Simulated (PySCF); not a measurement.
C2H7ClInN (SMILES C[CH2][In]([NH2])[Cl]), singlet, at a GFN2-xTB geometry (such geometries of metal compounds can be far from the true shape) (all electrons, no relativity).

Input for PySCF:
```python
from pyscf import gto, scf, mcscf
import numpy

mol = gto.M(
    atom='''
In   -0.058342    0.110457    0.078812
Cl    1.807172    0.583818    1.377438
C    -0.294257   -1.843110   -1.036112
C    -1.491961   -1.804708   -1.963018
H    -0.380580   -2.631041   -0.287365
H     0.640604   -1.978251   -1.581947
H    -1.403504   -0.987817   -2.679577
H    -2.416727   -1.667930   -1.402197
H    -1.567777   -2.741410   -2.518987
N    -1.240318    1.787707   -0.170047
H    -1.099550    2.443379    0.592914
H    -2.236108    1.598722   -0.215943
''',
    basis='sto-3g',
    charge=0,
    spin=0,
    verbose=3,
)

mf = scf.RHF(mol)
mf.kernel()
mc = mcscf.CASSCF(mf, 9, 10)
mc.fix_spin_(ss=0.0)
mc.kernel()
occ = numpy.linalg.eigvalsh(mc.fcisolver.make_rdm1(mc.ci, mc.ncas, mc.nelecas))[::-1]
ss = mc.fcisolver.spin_square(mc.ci, mc.ncas, mc.nelecas)[0]
print('natural occupations', occ.round(4), ' <S^2>', round(ss, 4))
```

**Question.** What does this run give for the SCF-reference dipole moment, total energy, number of basis functions, SCF-reference HOMO energy, SCF-reference HOMO-LUMO gap, SCF-reference Mulliken (on the basis functions themselves) charges in atom order?

**Answer.** 
The SCF-reference dipole moment is 3.39 D and the total energy is -6270.2434 Eh. The number of basis functions is 58 and the SCF-reference HOMO energy is -7.76 eV. The SCF-reference HOMO-LUMO gap is 13.37 eV and the SCF-reference Mulliken (on the basis functions themselves) charges in atom order is In1 1.01, Cl2 -0.49, C3 -0.25, C4 -0.18, H5 0.04, H6 0.04, H7 0.05, H8 0.05, H9 0.05, N10 -0.56, H11 0.13, H12 0.12.
